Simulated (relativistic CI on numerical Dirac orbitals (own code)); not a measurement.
Radial Dirac CI calculation of Lr XVI.

Command:

```sh
python run_levels.py task.json out
```

Input:

```
atom Lr  Z=103  charge=15  electrons=88
nucleus A=266  rms_radius_fm=5.9465
hamiltonian dirac-coulomb  breit=on  qed=on  c_scale=10
orbitals kli  potential=per-configuration
slater_scale 1
correlation none
mixing on
grid step=0.0125 r_max=16.2
scf mixing=0.4 start=green max_iterations=150 tolerance=2e-08 node_fill=0.05
configurations
  [Xe] 4f14 5d10 5f8 6s2
end
```

Output:

```
SCF 1: [Xe] 4f14 5d10 5f8 6s2
 iter      energy (Ha)   residual   last orbital (Ha)
    1    -33289.214655   6.13e+00    -17.74958
    2    -33480.364992   2.59e+00    -13.41172
    3    -33516.107811   3.68e-01    -10.72378
    4    -33516.828999   2.02e-01    -10.74516
    5    -33516.979543   3.19e-02    -10.44981
    6    -33516.980521   5.47e-03    -10.43081
    7    -33516.980654   1.75e-03    -10.42197
    8    -33516.980919   7.78e-05    -10.42324
    9    -33516.980909   8.49e-06    -10.42318
   10    -33516.980909   3.52e-07    -10.42316
   11    -33516.980909   7.90e-08    -10.42316
   12    -33516.980909   2.29e-09    -10.42316
orbital energies (Ha): 5s -23.2167  5p1/2 -20.7897  5p3/2 -20.7621  5d3/2 -16.3949  5d5/2 -16.3884  6s -10.4232  5f5/2 -10.9131  5f7/2 -10.9115
configuration averages (Ha): Dirac-Coulomb, Breit, QED
  5f8                         -33516.980909    0.475116   14.324905
levels: no., configuration, term, J, E (cm-1), weight
   1 5f8                    7F   6                0.0  1.00
   2 5f8                    7F   5               90.5  1.00
   3 5f8                    7F   4              165.3  1.00
   4 5f8                    7F   3              224.8  1.00
   5 5f8                    7F   2              269.2  1.00
   6 5f8                    7F   1              298.7  1.00
   7 5f8                    7F   0              313.4  1.00
   8 5f8                    5D   4            30578.5  1.00
   9 5f8                    5D   3            30845.8  1.00
  10 5f8                    5D   2            31043.7  1.00
  11 5f8                    5D   1            31174.4  1.00
  12 5f8                    5D   0            31239.5  1.00
  13 5f8                    5L   10           34072.7  1.00
  14 5f8                    5L   9            34130.3  1.00
lowest total energy -33502.588812 Ha
end: converged
```

Against the reference input this run has: speed of light × 10. The reference run ends at -37540.285443 Ha with Breit and QED terms. With a changed speed of light or nuclear radius the levels are not those of the real ion, and the QED model is not rescaled.

Run time about 0.16 s of CPU on one thread of Neoverse-V2 (shared host).
